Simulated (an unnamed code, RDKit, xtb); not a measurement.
Molecule: C3H10O3SSi, net charge 0, singlet state. SMILES: CO[Si](S)(OC)OC

Atoms: C1, O2, Si3, S4, O5, C6, O7, C8, H9, H10, H11, H12, H13, H14, H15, H16, H17, H18. Bonds: C1-O2, C1-H9, C1-H10, C1-H11, O2-Si3, Si3-S4, Si3-O5, Si3-O7, S4-H12, O5-C6, C6-H13, C6-H14, C6-H15, O7-C8, C8-H16, C8-H17, C8-H18.

Optimised bond lengths (Å) and angles (degrees) at several levels: GFN-FF with xtb; MMFF94 with RDKit; UFF with RDKit; GFN2-xTB with xtb; B3LYP-D3(BJ)/def2-TZVP with the unnamed code.

```
coordinate  GFN-FF  MMFF94    UFF  GFN2-xTB  B3LYP-D3(BJ)/def2-TZVP
----------  ------  ------  -----  --------  ----------------------
C1-O2        1.385     [?]  1.406     1.406                   1.421
C1-H9        1.094     [?]  1.113     1.092                   1.093
C1-H10       1.094     [?]  1.109     1.090                   1.089
C1-H11       1.094     [?]  1.113     1.090                   1.092
O2-Si3       1.659     [?]  1.735     1.617                   1.627
Si3-S4       2.154     [?]  2.152     2.143                   2.136
Si3-O5       1.658     [?]  1.737     1.621                   1.632
Si3-O7       1.657     [?]  1.734     1.615                   1.627
O2-C1-H9     109.6     [?]  111.7     110.4                   110.8
O2-C1-H10    109.0     [?]  108.4     107.3                   107.9
```

### Question
Fill in the missing entries.

### Answer

- C1-O2, MMFF94: 1.418
- C1-H9, MMFF94: 1.096
- C1-H10, MMFF94: 1.095
- C1-H11, MMFF94: 1.096
- O2-Si3, MMFF94: 1.657
- Si3-S4, MMFF94: 2.129
- Si3-O5, MMFF94: 1.656
- Si3-O7, MMFF94: 1.657
- O2-C1-H9, MMFF94: 111.7
- O2-C1-H10, MMFF94: 108.0
